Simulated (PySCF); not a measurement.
The PySCF input:
```python
from pyscf import gto, scf, dft

mol = gto.M(
    atom='''
C     1.34391694    0.82392157    0.32683444
C     0.80086105   -0.32621365   -0.44237051
N    -0.58284371   -0.48432599   -0.58069094
C    -1.45477487   -0.13634064    0.51433112
H     1.05167588    0.77492619    1.37762032
H     2.42975913    0.81028581    0.27590602
H     1.00118088    1.79291133   -0.06179496
H     1.35867908   -0.68462997   -1.29216344
H    -0.82451713   -1.36808934   -1.01081738
H    -1.27452048   -0.73379663    1.41904692
H    -2.48783733   -0.28398791    0.20137596
H    -1.31453271    0.91445877    0.76289297
''',
    basis='3-21g',
    spin=1,
    verbose=3,
)

mf = dft.UKS(mol)
mf.xc = 'tpssh'
mf.kernel()
```

Q: What does this run give for the Mulliken (on the basis functions themselves) charges in atom order, total energy, HOMO energy, <S^2>?

A: 
The Mulliken (on the basis functions themselves) charges in atom order comes out as C1 -0.65, C2 -0.03, N3 -0.62, C4 -0.42, H5 0.20, H6 0.21, H7 0.20, H8 0.19, H9 0.30, H10 0.19, H11 0.21, H12 0.22 and the total energy comes out as -172.8827 Eh. The HOMO energy is -2.74 eV and the <S^2> is 0.753.

These values belong to the state on which the SCF converged, which isn't shown to be the lowest.
